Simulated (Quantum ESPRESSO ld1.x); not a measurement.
Results of a calculation; reference values are marked as such.
Ra36+, configuration [Kr] 4d10 4f6. Level of theory: Dirac Kohn-Sham, revPBE, spin-unpolarised, spherical densities, point nucleus; open shells are shared between the two j in proportion to 2j + 1 (ld1.x of Quantum ESPRESSO 7.5).

Normalised radial functions P(r) = r R(r) (large component), r in bohr:

r,4s1/2,4p3/2,4f5/2
0.0009217,0.2534,0.0048,0.0000
0.001181,0.2978,0.0075,0.0000
0.001501,0.3454,0.0117,0.0000
0.001909,0.3965,0.0181,0.0000
0.002426,0.4490,0.0279,0.0000
0.003109,0.5009,0.0433,0.0000
0.003953,0.5430,0.0656,0.0000
0.005025,0.5687,0.0984,0.0000
0.006388,0.5664,0.1457,0.0001
0.008121,0.5220,0.2119,0.0002
0.01041,0.4155,0.3048,0.0005
0.01323,0.2404,0.4202,0.0011
0.01682,-0.0082,0.5567,0.0024
0.02138,-0.3120,0.6988,0.0055
0.0274,-0.6281,0.8159,0.0127
0.03483,-0.8398,0.8435,0.0276
0.04427,-0.8351,0.7149,0.0581
0.05628,-0.5132,0.3718,0.1178
0.07155,0.1161,-0.1767,0.2268
0.09169,0.8630,-0.8084,0.4183
0.1166,1.2592,-1.1833,0.7005
0.1482,0.9346,-0.9969,1.0707
0.1884,-0.1302,-0.1480,1.4671
0.2414,-1.4253,1.0598,1.7731
0.3069,-2.0687,1.8715,1.8207
0.3901,-1.7937,1.8745,1.5522
0.4959,-1.0193,1.2415,1.0551
0.6304,-0.3711,0.5404,0.5399
0.8079,-0.0758,0.1379,0.1847
1.027,-0.0085,0.0201,0.0404

4s1/2: eigenvalue -2391.6 eV, 3 radial nodes at r = 0.0167, 0.0688, 0.184 bohr, <r> = 0.331 bohr, 90 % of the charge inside 0.472 bohr. 4p3/2: eigenvalue -2048.4 eV, 2 radial nodes at r = 0.0667, 0.194 bohr, <r> = 0.358 bohr, 90 % of the charge inside 0.514 bohr. 4f5/2: eigenvalue -1494.6 eV, 0 radial nodes, <r> = 0.334 bohr, 90 % of the charge inside 0.504 bohr.

Time and hardware: the run behind this took 0.86 s on one thread (processor not recorded).
